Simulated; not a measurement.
Md LXII, configuration [Kr] 4d4 (the NIST ground configuration).

All-electron calculation, Dirac Kohn-Sham, exchange-only PBE, spin-unpolarised, spherical densities, finite nucleus; open shells fill j = l - 1/2 first; Fermi nuclear charge, rms radius 5.89 fm (estimated from 0.836 A^(1/3) + 0.57 fm). Program: a radial shooting solver on a logarithmic mesh with Libxc functionals.

Energy parts (eV):
total: -892340.11
kinetic: 1180306.85
electron-nucleus: -2221834.25
Hartree: 160656.50
exchange: -11469.21

Orbitals (lengths in bohr, moments of r in powers of bohr):
orbital  occ.  eigenvalue (eV)  <1/r>
1s1/2       2        -149318.3  146.4
2s1/2       2        -31784.52  37.92
2p1/2       2        -30916.16  38.00
2p3/2       4        -24751.75  25.43
3s1/2       2        -10765.89  13.79
3p1/2       2        -10370.60  13.72
3p3/2       4        -8876.082  10.38
3d3/2       4        -8272.496  10.26
3d5/2       6        -7984.805  9.659
4s1/2       2        -5017.958  6.452
4p1/2       2        -4838.165  6.376
4p3/2       4        -4339.023  5.217
4d3/2       4        -4069.287  5.092
4d5/2       0        -3972.125  4.879

The highest occupied level is 4d3/2 at -4069.3 eV. Summed over all electrons, <r^2> = 1.312 bohr^2, which gives a Langevin (diamagnetic) susceptibility term of -1.04 x 10^-6 cm^3/mol. The density falls to 0.001 e/bohr^3 at r = 0.75 bohr. The electron density at the nucleus is 1.328e+07 e/bohr^3. For comparison, the ionisation energy in NIST's Atomic Spectra Database is 4109 eV (theoretical). In exact Kohn-Sham theory the highest level is minus the ionisation energy, but local and semilocal functionals leave it too shallow, through self-interaction and a potential that decays too fast; potentials with the right tail come closer.

Beside tabulated values, note that spin-unpolarised runs miss the spin-polarisation part of the exchange energy of open shells.

Run time: the run behind this took 0.13 s of wall time on one thread (processor not recorded).
